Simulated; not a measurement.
A set of 12 reactions (group exchange), with CCSD(T)/CBS values in kJ/mol:

```
                                                                                      reaction     ΔE
                                                       `B/N=C\Cl` + `BSC` → `BSB` + `C/N=C/Cl`   62.2
                                           `OBS[SiH3]` + `C/C=N/C` → `C/N=C(\C)[SiH3]` + `OBS`   76.5
`CC(=O)[Te][SiH3]` + `[CH3][GeH]([CH3])[Cl]` → `[CH3][Ge]([CH3])([CH3])[Cl]` + `O=C[Te][SiH3]`   -8.4
                                               `F[SiH2]P` + `CC(O)F` → `CC(O)(F)[SiH2]F` + PH₃   47.2
                                             `[GeH3][SiH]1CS1` + `C#C` → `C#C[SiH]1CS1` + GeH₄  -14.1
                      `C[O][GeH]([F])[O]C` + `C=CCC=O` → `C=C[CH2][Ge]([F])([O]C)[O]C` + `C=O`  -16.3
                                     `BC[SiH2]Cl` + `FC[SiH2]F` → `BC(F)[SiH2]F` + `C[SiH2]Cl`   -2.2
       `CO[SiH2]N[SiH2]Cl` + `C[SiH2][O][GeH3]` → `C[SiH2][O][GeH2][CH3]` + `O[SiH2]N[SiH2]Cl`  -94.8
                                      `C=C(N)Br` + `[CH3][AlH2]` → `C=[C](Br)[AlH][CH3]` + NH₃  -71.5
                                          `[BH2][GeH2][F]` + `C=O` → `[BH2][GeH2][CH]=O` + H–F   71.1
                                         `FC/C=C(/F)C(F)F` + `CCF` → `CC(F)C(F)F` + `F/C=C\CF`  -22.7
                          `C[CH]([AlH2])[SiH2]F` + `BC1CC1` → `B[C]1([AlH2])CC1` + `CC[SiH2]F`   15.7
```

Isolated molecules relaxed with PBE0-D4/def2-TZVP; ΔE leaves out vibrations. CCSD(T)/CBS adds triple-zeta CCSD(T) − MP2 to the extrapolated MP2 energy (def2 sets, frozen cores). This one scheme is used for every species. Double bonds are as drawn, so ΔE can hold a change between cis and trans. DFT in def2-TZVPP. B3LYP here is the variant with VWN-RPA as its local correlation; programs differ in this. Elements past krypton have def2 core potentials. For Br, Ge, Te outer-core shells are correlated without core-valence functions, which leaves a few kJ/mol of doubt a bond. Scalar relativity is left out up to krypton. One conformer a species, not always the lowest. Close contacts that the SMILES don't draw, and that count in the energies: F···Al 2.07 Å in `C[CH]([AlH2])[SiH2]F`.

Task: Give the mean, mean absolute and largest difference (level minus CCSD(T)/CBS, kJ/mol) for: r2SCAN-D4, PBE0-D4, B2PLYP, PBE, r2SCAN, PBE0, B3LYP, HF/def2-TZVPP, MP2/def2-TZVPP, SCS-MP2/def2-TZVPP, CCSD/def2-TZVPP, HF/def2-QZVPP, MP2/def2-QZVPP, HF/CBS(def2). (Best estimate.)

Result: the program gave:
```json
{"level": "r2SCAN-D4", "mean": "4.1", "mean absolute": "5.8", "largest": "16.6"}
{"level": "PBE0-D4", "mean": "4.7", "mean absolute": "5.8", "largest": "15.3"}
{"level": "B2PLYP", "mean": "3.1", "mean absolute": "4.9", "largest": "11.0"}
{"level": "PBE", "mean": "5.8", "mean absolute": "8.2", "largest": "21.1"}
{"level": "r2SCAN", "mean": "4.5", "mean absolute": "6.3", "largest": "16.6"}
{"level": "PBE0", "mean": "5.8", "mean absolute": "6.3", "largest": "17.6"}
{"level": "B3LYP", "mean": "5.5", "mean absolute": "7.2", "largest": "15.9"}
{"level": "HF/def2-TZVPP", "mean": "5.3", "mean absolute": "12.3", "largest": "37.8"}
{"level": "MP2/def2-TZVPP", "mean": "-1.0", "mean absolute": "2.8", "largest": "-7.3"}
{"level": "SCS-MP2/def2-TZVPP", "mean": "0.2", "mean absolute": "3.9", "largest": "12.6"}
{"level": "CCSD/def2-TZVPP", "mean": "0.3", "mean absolute": "2.7", "largest": "8.3"}
{"level": "HF/def2-QZVPP", "mean": "5.7", "mean absolute": "12.8", "largest": "40.0"}
{"level": "MP2/def2-QZVPP", "mean": "-0.7", "mean absolute": "2.3", "largest": "-6.1"}
{"level": "HF/CBS(def2)", "mean": "5.8", "mean absolute": "12.9", "largest": "40.2"}
```

The largest T1 diagnostic in the set is 0.016, for `O=C[Te][SiH3]` (customary mark 0.02).

CCSD(T)/CBS is a level of theory with its own doubt, and the functionals carry their triple-zeta basis error, so these figures describe this set and don't rank the functionals.

Wall-clock times of runs on species here (2 to 20 atoms): PBE0-D4/def2-TZVPP single point (47 runs), 0.15 to 16 s each on 2 to 8 threads, plus one NVIDIA H100 GPU for 5 of the runs; r2SCAN-D4/def2-TZVPP single point (47 runs), 0.5 to 28 s each on 2 to 8 threads, plus one NVIDIA H100 GPU for 5 of the runs; CCSD(T)/def2-QZVPP single point (8 runs), 0.75 s to 6.2 min each on 2 threads, plus one NVIDIA H100 GPU for one of the runs; PBE0-D4/def2-TZVP relaxation (47 runs), 0.76 s to 2 min each on 2 to 8 threads, plus one NVIDIA H100 GPU for 6 of the runs; CCSD(T)/def2-TZVPP single point (47 runs), 0.25 s to 10 min each on 2 to 8 threads, plus one NVIDIA H100 GPU for 6 of the runs; PBE0-D4/def2-TZVP vibrational analysis (34 runs), 1.2 s to 11 min each on 2 to 8 threads, plus one NVIDIA H100 GPU for 2 of the runs. They ran on various AMD EPYC, Arm Neoverse and Intel Xeon processors (where recorded). Some hosts and some GPUs were shared with other jobs. The program was a development build.
